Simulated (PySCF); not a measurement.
## Computed structure and properties of Ra(NH2)2

System: Ra(NH2)2 (singlet); start: displaced along the imaginary mode (C2). Method: PySCF 2.14.0, RKS TPSS, Ra CRENBL with ECP78, N def2-SVP, H def2-SVP; non-relativistic Hamiltonian with scalar-relativistic core potentials where named; density fitting; no spin-orbit coupling.

Input of the relaxation:

```python
mol = gto.M(atom='''
Ra    -0.00042     0.02975     0.00000
N     -0.00884    -0.20554     2.61041
H      0.62783     0.32455     3.23927
H     -0.50110    -0.80438     3.30013
N      0.01470    -0.20588    -2.61041
H      0.50790    -0.80267    -3.30100
H     -0.62102     0.32625    -3.23839''',
    basis={'Ra': 'CRENBL', 'N': 'def2-SVP', 'H': 'def2-SVP'},
    ecp={'Ra': 'CRENBL'},
    charge=0, spin=0)
mf = dft.RKS(mol, xc='TPSS')
mf.grids.atom_grid = (50, 194)
mf = mf.density_fit()  # fitting sets: Ra AutoAux, N def2-universal-JKFIT, H def2-universal-JKFIT
mf.conv_tol = 1e-08; mf.max_cycle = 55
mf.kernel(dm0)  # dm0: converged density of the start geometry
# quasi-Newton relaxation in Cartesian coordinates to a largest gradient under 0.00045 Eh/bohr, steps kept in the point group
```

Run from Python with OMP_NUM_THREADS=2; the lines above give its settings. Where DIIS fails, smearing, a level shift and second-order steps follow.
It took 92 s on 2 threads of Intel(R) Xeon(R) 6975P-C (Granite Rapids) (shared host), from the converged density of the start.

Course of the relaxation:

```json
{"step": "0", "energy above end (eV)": "0.5020", "largest force component within the symmetry (eV/Å)": "0.167"}
{"step": "1", "energy above end (eV)": "0.4941", "largest force component within the symmetry (eV/Å)": "0.176"}
{"step": "2", "energy above end (eV)": "0.4374", "largest force component within the symmetry (eV/Å)": "0.391"}
{"step": "3", "energy above end (eV)": "0.3551", "largest force component within the symmetry (eV/Å)": "0.394"}
{"step": "4", "energy above end (eV)": "0.3288", "largest force component within the symmetry (eV/Å)": "1.230"}
{"step": "5", "energy above end (eV)": "0.2981", "largest force component within the symmetry (eV/Å)": "0.775"}
{"step": "6", "energy above end (eV)": "0.2752", "largest force component within the symmetry (eV/Å)": "0.455"}
{"step": "7", "energy above end (eV)": "0.2617", "largest force component within the symmetry (eV/Å)": "1.018"}
{"step": "29", "energy above end (eV)": "0.0013", "largest force component within the symmetry (eV/Å)": "0.016"}
{"step": "30", "energy above end (eV)": "0.0010", "largest force component within the symmetry (eV/Å)": "0.033"}
{"step": "31", "energy above end (eV)": "0.0005", "largest force component within the symmetry (eV/Å)": "0.045"}
{"step": "32", "energy above end (eV)": "0.0002", "largest force component within the symmetry (eV/Å)": "0.032"}
{"step": "33", "energy above end (eV)": "0.0000", "largest force component within the symmetry (eV/Å)": "0.011"}
{"step": "34", "energy above end (eV)": "0.0000", "largest force component within the symmetry (eV/Å)": "0.022"}
```
(The steps between are left out.)

Relaxed geometry (C2v):

```xyz
7

Ra   -0.0263    1.3476    0.0009
N     0.0737   -0.1721    1.9974
H     0.1303    0.0312    3.0074
H     0.0842   -1.2033    1.9646
N    -0.0712   -0.1707   -1.9974
H    -0.0593   -1.2018   -1.9646
H    -0.1124    0.0312   -3.0083
```

```json
{"contact": "Ra1–N2 (NH2)", "Å": "2.511"}
{"contact": "Ra1–N5 (NH2)", "Å": "2.510"}
```

On the finer grid (75, 302):

| Item | Value |
| --- | --- |
| HOMO | -3.49 eV |
| LUMO | -1.67 eV |
| Dipole about the centre of mass | 5.73 D |
| Set of Mulliken populations of Ra1 outside the core potential | s 2.15, p 6.11, d 0.84 |
| D3(BJ) dispersion energy (not in the energies) | -0.122 eV |

| atom | Mulliken (e) | Löwdin (e) | spin (e) |
| --- | --- | --- | --- |
| Ra1 | 0.90 | 0.72 | 0.00 |
| N2 | -0.62 | -0.45 | 0.00 |
| H3 | 0.08 | 0.04 | 0.00 |
| H4 | 0.09 | 0.05 | 0.00 |
| N5 | -0.62 | -0.45 | 0.00 |
| H6 | 0.09 | 0.05 | 0.00 |
| H7 | 0.08 | 0.04 | 0.00 |

No frequency check is given for this geometry.

Taking off one NH2 (charge -1, singlet; the rest: singlet) in vacuum, both parts rigid, costs 8.47 eV; the small basis without counterpoise inflates it. Most of it is the attraction of opposite charges; other ways to part are cheaper, and one spin state was tried for the rest.

Rigid scan of NH2 along the line from its metal:

(distance to N2 (Å), energy (eV)): (2.21, 0.585), (2.31, 0.229), (2.41, 0.051), (2.51, 0.000), (2.61, 0.041), (2.71, 0.146), (2.91, 0.470), (3.21, 1.064), (3.61, 1.796), (4.11, 2.421)

One start shape was tried, so this needn't be the lowest isomer.
